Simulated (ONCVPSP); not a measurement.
## francium: one change to an ONCV potential, before and after

| Property | Result |
| --- | --- |
| Element | francium |
| Generator | ONCVPSP 4.0.1 |
| Type | optimised norm-conserving Vanderbilt (ONCV) |
| Functional | BLYP |
| Relativity | scalar-relativistic |
| Frozen core | [Xe] 4f14 5d10 |
| Valence charge | 9 |
| Reference configuration | 6s2 6p6 7s0.5 7p0.5 |
| Partial waves | 6s+7s: rc 2.65 bohr, ncon 4, nbas 7, qcut 4.6 1/bohr, 2 projectors; 6p+7p: rc 3.50 bohr, ncon 3, nbas 7, qcut 5 1/bohr, 3 projectors, debl 3.3 Ha; d scattering state at 0.03 Ha: rc 2.65 bohr, ncon 4, nbas 9, qcut 3.6 1/bohr, 1 projector; f scattering state at 0.16 Ha: rc 2.75 bohr, ncon 4, nbas 7, qcut 4 1/bohr, 2 projectors, debl 1.6 Ha |
| Local potential | polynomial inside 1.95 bohr (lpopt 5, dvloc0 4 Ha) |
| Core correction | none |

Change: local potential polynomial inside 1.95 bohr (lpopt 5, dvloc0 2.5 Ha).

Cutoffs: the cutoffs (Ha) at which the residual kinetic energy of the hardest occupied pseudo-wave falls to 1 and 0.1 mHa per electron; they do not see the model core or the augmentation charge, which bear on the density cutoff. Errors are all-electron minus pseudo energies relative to the spin-unpolarised reference configuration.

Problem. How do hardness, ghosts and transferability respond?

Solution. The potential gets neither clearly harder nor softer (7.2 Ha and 8.7 Ha → 7.2 Ha and 8.7 Ha); the errors of the 4 common tests hardly move; neither file shows a bound ghost.

| quantity | base | changed |
| --- | --- | --- |
| cutoff, loose | 7.2 Ha | 7.2 Ha |
| cutoff, tight | 8.7 Ha | 8.7 Ha |
| bound ghosts | none | none |
| GHOST(+) flags under 300 eV | none | s at 99.5 eV |
| error for 6s2 6p6 7s1 7p0, meV [ΔE -0.82 eV] | 0.0 | 0.0 |
| error for 6s2 6p6 7s0 7p0, meV [ΔE 3.23 eV] | -0.2 | -0.2 |
| error for 6s2 6p6 7s0.5 7p0, meV [ΔE 0.71 eV] | -0.2 | -0.2 |
| error for 6s2 6p6 6d0.5 7s0.5 7p0, meV [ΔE 0.16 eV] | -1.5 | -1.4 |
| s: phases at 2.70 bohr within 0.05 rad from the reference energy up to (Ha; the scan ends near 5) | 3.6 | 3.4 |
| p: phases at 3.55 bohr within 0.05 rad from the reference energy up to (Ha; the scan ends near 5) | to the end of the scan | to the end of the scan |
| d: phases at 2.70 bohr within 0.05 rad from the reference energy up to (Ha; the scan ends near 5) | 1.4 | 1.2 |
| f: phases at 2.80 bohr within 0.05 rad from the reference energy up to (Ha; the scan ends near 5) | 3.8 | 3.9 |

Base: The cutoffs count occupied waves only; projector 2 of the f channel, the hardest unoccupied one, needs 33 Ha at the loose tolerance. Changed file: The cutoffs count occupied waves only; projector 2 of the f channel, the hardest unoccupied one, needs 33 Ha at the loose tolerance.

Of two timed runs behind this, the shorter took 6.5 s of wall time and the longer 6.6 s, on one thread (processor not recorded).
